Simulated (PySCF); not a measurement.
AlH₆O₂Si₂, charge +1. Atoms are numbered in the order given.

```xyz
11

Al     0.0000     0.0000     0.0000
O      0.0000     0.0000     1.6198
Si     0.0000     0.0000     3.3402
H      0.9973     1.0198     3.7467
H      0.3845    -1.3736     3.7467
H     -1.3818     0.3538     3.7467
O      0.0000     0.0000    -1.6198
Si     0.0000     0.0000    -3.3402
H      0.9973    -1.0198    -3.7467
H      0.3845     1.3736    -3.7467
H     -1.3818    -0.3538    -3.7467
```
Charge +1, spin multiplicity 1.

Geometry: PBE0-D3(BJ)/def2-SVP. The multiplicity is an assumed one; no other spin state was optimised. The isomer is the one that the SMILES or the coordinates give; other isomers of the formula were not compared. The values are those of a single conformer.

The numbers are results of PBE/def2-TZVP run with PySCF, not measurements.

ESP charges are fitted to the potential on shells at 1.4 to 2.0 van der Waals radii. Atomic charges (e):

```csv
atom,Löwdin,meta-Löwdin,ESP fit,IAO
Al1,___,1.44,1.62,1.54
O2,___,-0.76,-0.72,-0.83
Si3,___,0.71,0.44,0.83
H4,___,-0.06,-0.01,-0.09
H5,___,-0.06,-0.01,-0.09
H6,___,-0.06,-0.01,-0.09
O7,___,-0.76,-0.72,-0.83
Si8,___,0.71,0.44,0.83
H9,___,-0.06,-0.01,-0.09
H10,___,-0.06,-0.01,-0.09
H11,___,-0.06,-0.01,-0.09
```

Q: Complete the blanks. (Estimate from the structure and the level; the computed values follow.)

A: 
- Al1, Löwdin: 0.48
- O2, Löwdin: 0.03
- Si3, Löwdin: 0.28
- H4, Löwdin: -0.02
- H5, Löwdin: -0.02
- H6, Löwdin: -0.02
- O7, Löwdin: 0.03
- Si8, Löwdin: 0.28
- H9, Löwdin: -0.02
- H10, Löwdin: -0.02
- H11, Löwdin: -0.02
